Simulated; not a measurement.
Species: He+. Configuration: 1s1.

All-electron calculation, scalar-relativistic Kohn-Sham, PBEsol, spin-polarised, spherical densities, finite nucleus; open shells are filled with parallel spins first; Gaussian nuclear charge, rms radius 1.6755 fm. Program: a radial shooting solver on a logarithmic mesh with Libxc functionals.

Energy parts (eV):
part                    energy
total                  -53.598
kinetic                 53.390
electron-nucleus      -107.797
Hartree                 16.749
exchange-correlation   -15.939

Orbitals (lengths in bohr, moments of r in powers of bohr; r(max) is where P^2 peaks):
orbital	occ.	eigenvalue (eV)	r(max)	<r^2>
1s up	1	-41.5160	0.5001	0.7864

The highest occupied level is 1s up at -41.516 eV. The density falls to 0.001 e/bohr^3 at r = 2.00 bohr. Spin moment in Bohr magnetons: 1. For comparison, the ionisation energy in NIST's Atomic Spectra Database is 54.418 eV (theoretical). In exact Kohn-Sham theory the highest level is minus the ionisation energy, but local and semilocal functionals leave it too shallow, through self-interaction and a potential that decays too fast; potentials with the right tail come closer. Summed over all electrons, <r^2> = 0.7864 bohr^2, which gives a Langevin (diamagnetic) susceptibility term of -0.623 x 10^-6 cm^3/mol. The spin density at the nucleus is 2.541 e/bohr^3 (1s 2.541). The electron density at the nucleus is 2.541 e/bohr^3 (large components only).

Run on one thread of a shared host, so times are rough (Arm Neoverse V2): 0.03 s of CPU time, 0.03 s wall, 13 iterations on 2189 mesh points.
